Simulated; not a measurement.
Reactions of C3H8N2, SMILES `C=C(N)NC`.

Isolated molecules relaxed with PBE0-D4/def2-TZVP; ΔE leaves out vibrations. CCSD(T)/CBS adds triple-zeta CCSD(T) − MP2 to the extrapolated MP2 energy (def2 sets, frozen cores). This one scheme is used for every species. Elements past krypton have def2 core potentials. For Br, Ga, Te outer-core shells are correlated without core-valence functions, which leaves a few kJ/mol of doubt a bond. Scalar relativity is left out up to krypton. One conformer a species, not always the lowest.

Question: Order these by ΔE at CCSD(T)/CBS, lowest first. (Estimate.)
A. `C=C(N)NC` → `C=C(N)CN`
B. `C=C(N)NC` + `OBS` → `C=C(N)SBO` + CH₃NH₂
C. `C=C(N)NC` + H₂Te → `C=C(N)[TeH]` + CH₃NH₂
D. `C=C(N)NC` + H₂ → `C=CNC` + NH₃
E. `C=C(N)NC` → `C=NCNC`
F. `C=C(N)NC` + `[OH][Ga]([OH])[Br]` → `C[O][Ga]([OH])[Br]` + `C=C(N)N`

Answer: D (-57.4 kJ/mol), A (-15.5 kJ/mol), B (-5.3 kJ/mol), C (+4.5 kJ/mol), F (+25.5 kJ/mol), E (+48.6 kJ/mol).

Largest T1 diagnostic: 0.013, for `OBS`.

Wall times of runs on species here: PBE0-D4/def2-TZVP vibrational analysis (10 runs), 0.15 s to 9.2 min each. They ran on 2 to 4 threads of various AMD EPYC, Arm Neoverse and Intel Xeon processors (where recorded), plus one NVIDIA H100 GPU for one of the runs. Some shared hosts and GPUs; development build.
